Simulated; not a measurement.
Consider the ligand exchange at the Si–C bond: `N[CH]([SiH3])[ZnH]` + `NCN` → `NCN[SiH3]` + `N[CH2][ZnH]`.

Calculated with an electronic-structure code (gas phase, PBE0-D4/def2-TZVP geometries, no zero-point term in ΔE). CBS: MP2 limit from def2 TZ/QZ plus the TZ coupled-cluster correction, frozen cores. DFT in def2-TZVPP. Scalar relativity is left out up to krypton. Each species was taken in one conformer, which may not be the lowest.

CCSD(T)/CBS gives -50.4 kJ/mol.

Question: Another level gave -68.7 kJ/mol. Which?
A. r2SCAN/def2-TZVPP
B. HF/def2-TZVPP
C. PBE/def2-TZVPP
D. B2PLYP/def2-TZVPP

Answer: B. HF/def2-TZVPP -68.7, B2PLYP -53.8, r2SCAN -46.0, PBE -40.2 kJ/mol.

Largest T1 diagnostic among the species: 0.014.

In def2-TZVPP, CCSD(T) changes the Hartree–Fock value by +18.1 kJ/mol (the triples alone add +3.5 kJ/mol) and MP2 changes it by +15.9 kJ/mol. From PBE to PBE0 (25 % exact exchange), in def2-TZVPP and without D4, ΔE moves by −6.4 kJ/mol.

CCSD(T)/CBS has its own doubt, a few kJ/mol, so smaller differences from it don't rank the levels.

Wall times of runs on species here (8 to 12 atoms): PBE0-D4/def2-TZVPP single point (4 runs), 1.9 to 4 s each on 2 to 4 threads; PBE0-D4/def2-TZVP vibrational analysis (2 runs), 65 s to 1.8 min each on 2 threads. They ran on Arm Neoverse V1 or Arm Neoverse V2. The hosts were shared with other jobs. The program was a development build.
